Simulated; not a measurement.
A made-up structure of CH3OSSi (charge -1), singlet:

```
7
angstrom
C -0.4468 1.1769 -0.1909
Si 0.2212 -0.4113 -0.1345
O -0.5874 -1.7613 0.4315
S 0.8130 -1.7431 1.5158
H -1.0927 1.6089 0.5666
H -0.0126 1.8784 -0.8995
H 1.6971 -2.5668 2.1400
```

It is relaxed with PBE-D4/def2-SVPD and then PBE0-D4/def2-TZVPD. Atoms count as bonded within 1.22 times the sum of their covalent radii (H–H: 0.88 Å). The end point is not checked to be a true minimum.

Question: Does its bonding change? (Judge from chemistry; the calculation decides.)

Answer: Computed: Yes. Formed: none; broken: Si2–S4.

Where it ends: The first stage lowers the energy by 2.81 eV in 26 steps. It ends as CH₃OSSi ([CH2][Si][O][SH]), total charge -1:
```xyz
7
angstrom
C -0.0901 0.8347 0.0204
Si -0.2950 -0.6261 -0.9184
O -0.1478 -1.9823 0.1790
S 0.1949 -1.9274 1.7833
H -0.0104 0.9694 1.0994
H -0.0931 1.7773 -0.5316
H 1.0335 -0.8637 1.7968
```

Labels in which every atom is bracketed show which atoms are joined, not bond orders.

For scale, one of the runs: PBE0-D4/def2-TZVPD relaxation, 193 basis functions, launched by `dft run in.yaml --threads 2 --pin off --events-out ev --progress --plain --max-ram 4352MiB`. Hardware: 2 CPU threads of an Arm Neoverse V2, shared host. Wall time about 45 s.
